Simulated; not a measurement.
Species: Es I. Configuration: [Rn] 5f11 7s2 (the NIST ground configuration).

All-electron calculation, non-relativistic Kohn-Sham, OLYP, spin-polarised, spherical densities, point nucleus; open shells are filled with parallel spins first (spin-orbit coupling, left out, can overturn this in heavy ions); relativity is left out, which matters for an element this heavy. Program: a radial shooting solver on a logarithmic mesh with Libxc functionals.

Energy parts (Ry):
part                        energy
total                  -61121.8351
kinetic                 61112.3048
electron-nucleus      -145046.8913
Hartree                 23818.8139
exchange-correlation    -1006.0625

Orbitals (lengths in bohr, moments of r in powers of bohr; <r^-3> diverges for s and p1/2):
orbital  occ.  eigenvalue (Ry)  <r^-3>      <r>
1s up       1        -8597.953       -  0.01527
1s down     1        -8597.953       -  0.01527
2s up       1        -1513.965       -  0.06371
2s down     1        -1513.960       -  0.06371
2p up       3        -1468.581   35380  0.05368
2p down     3        -1468.578   35380  0.05368
3s up       1        -390.5730       -   0.1577
3s down     1        -390.5291       -   0.1577
3p up       3        -367.9872    8142   0.1493
3p down     3        -367.9465    8142   0.1493
3d up       5        -325.8155    1495   0.1289
3d down     5        -325.7848    1495   0.1289
4s up       1        -101.9646       -   0.3321
4s down     1        -101.9440       -   0.3321
4p up       3        -91.25923    2182   0.3302
4p down     3        -91.23747    2182   0.3302
4d up       5        -71.22925   371.9   0.3236
4d down     5        -71.20416   371.9   0.3236
4f up       7        -43.22167   99.92   0.3053
4f down     7        -43.18522   99.92   0.3052
5s up       1        -22.13037       -   0.6723
5s down     1        -21.99241       -   0.6717
5p up       3        -17.78758   552.9   0.6964
5p down     3        -17.64547   554.4   0.6957
5d up       5        -10.08786   80.07   0.7608
5d down     5         -9.93802   80.32   0.7602
5f up       7         -1.05514   12.05    1.043
5f down     4         -0.91239   11.91    1.056
6s up       1         -2.89116       -    1.531
6s down     1         -2.80365       -    1.545
6p up       3         -1.70980   79.17    1.730
6p down     3         -1.64486   75.94    1.752
6d up       0         -0.16143   3.973    3.125
6d down     0         -0.14653   3.575    3.248
7s up       1         -0.22523       -    4.729
7s down     1         -0.22110       -    4.776
7p up       0         -0.08848   3.336    6.588
7p down     0         -0.08652   3.271    6.659

The highest occupied level is 7s down at -3.008 eV. The spin density at the nucleus is 0.765 e/bohr^3 (1s 0.000, 2s -0.290, 3s -0.508, 4s -0.231, 5s -1.532, 6s 3.169, 7s 0.157). Spin moment in Bohr magnetons: 3.

Cost: the calculation behind this took 0.34 s on one thread (processor not recorded).
